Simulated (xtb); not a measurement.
ITl, singlet, from a rough starting geometry (GFN-xTB shapes and energies of metal compounds can be far from the true ones).

The xtb input:
```
$ xtb mol.xyz --gfn 2 --opt vtight --json

# file mol.xyz
2

Tl    -0.89180718    -0.62720218    -0.84442427
I      0.92440703     0.70949008     0.80854458
```

### Question
What does this run give for the total energy at the end of the optimisation, HOMO-LUMO gap, dipole moment?

### Answer

```yaml
total_energy_at_the_end_of_the_optimisation: -5.4893 Eh
HOMO-LUMO gap: 6.46 eV
dipole_moment: 8.76 D
```
